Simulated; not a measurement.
Reactions of C2H4N2Te (`C=NC(=N)[TeH]`).

Gas-phase electronic energies from the program, PBE0-D4/def2-TZVP geometries. CCSD(T)/CBS adds triple-zeta CCSD(T) − MP2 to the extrapolated MP2 energy (def2 sets, frozen cores). This one scheme is used for every species, atoms too. For atomizations the MP2-based limit and the directly extrapolated one differ by several kJ/mol either way, and by 10 to 25 for some Ge, Se and Sn compounds, so smaller differences from it don't rank the levels. No spin–orbit coupling; open shells (•) take unrestricted orbitals. Spin–orbit coupling would lower the free atoms: a little for C; strongly for Te. def2 core potentials past Kr. Bonds to As, Te are less sure, by a few kJ/mol each and by 10 to 20 or more in all where they break to atoms, as the def2 sets lack core-valence functions. Scalar relativity is left out up to krypton. Each species was taken in one conformer, which may not be the lowest.

Question: Order these by ΔE at CCSD(T)/CBS, lowest first. (An estimate is asked.)
A. `C=NC(=N)[TeH]` → 2 C• + 4 H• + 2 N• + Te•
B. `C=NC(=N)[TeH]` + NH₃ → `N=C(N)[TeH]` + `C=N`
C. `C=NC(=N)[TeH]` + `C#CC` → `C#CC[TeH]` + `C=NC=N`
D. `C=NC(=N)[TeH]` + PH₃ → `P[TeH]` + `C=NC=N`
E. `C=NC(=N)[TeH]` + `N[AsH2]` → `N[AsH][TeH]` + `C=NC=N`
F. `C=NC(=N)[TeH]` + CH₃OH → `C=NC(=N)OC` + H₂Te
G. `C=NC(=N)[TeH]` + H₂ → `C=NC=N` + H₂Te
H. `C=NC(=N)[TeH]` + `FC[SiH3]` → `FC([SiH3])[TeH]` + `C=NC=N`

Answer: E (-1.00 eV), D (-0.63 eV), G (-0.49 eV), F (-0.29 eV), B (-0.10 eV), H (-0.01 eV), C (+0.10 eV), A (+34.08 eV).

Largest T1 diagnostic: 0.014, for `C=NC(=N)OC`.

Wall times of runs on species here (2 to 12 atoms): PBE0-D4/def2-TZVP relaxation (17 runs), 0.15 s to 1.8 min each; PBE0-D4/def2-TZVP vibrational analysis (17 runs), 0.15 s to 2.8 min each. They ran on 2 to 4 threads of various AMD EPYC, Arm Neoverse and Intel Xeon processors (where recorded). Some hosts were shared, and the program was a development build.
